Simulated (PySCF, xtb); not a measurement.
trans-dichloroethylene cation (C₂H₂Cl₂), SMILES Cl/C=C/Cl (connectivity only; charge and spin as stated), charge +1, multiplicity 2. Atoms are numbered in the order given.

```xyz
6

Cl    -0.0560     2.0912     0.0000
C      0.4590     0.5269     0.0000
C     -0.4590    -0.5269     0.0000
Cl     0.0560    -2.0912     0.0000
H      1.5427     0.3488     0.0000
H     -1.5427    -0.3488     0.0000
```
Charge +1, spin multiplicity 2.

The structure is a stationary point at PBE0-D3(BJ)/def2-SVP. The spin state was assumed, not searched.

Computed with PySCF with C-PCM-M06-2X/def2-SVP.

The values are the electrostatic part of the solvation free energy, E(continuum) − E(gas) at the gas-phase geometry, in a cavity of scaled van der Waals radii (PySCF's table); cavitation and dispersion terms are not included.

```tsv
solvent	ε	ΔG(elec) (kcal/mol)
water	78.36	?
benzene	2.27	-33.8
dichloromethane	8.93	-53.8
```

### Question
Fill in the missing entries. (Estimate from the structure and the level; the computed values follow.)

### Answer

- water, ΔG(elec) (kcal/mol): -59.9

For comparison, GFN2-xTB/ALPB(water) (xtb, at the GFN2-xTB geometry, all terms of that model) gives -57.5 kcal/mol.
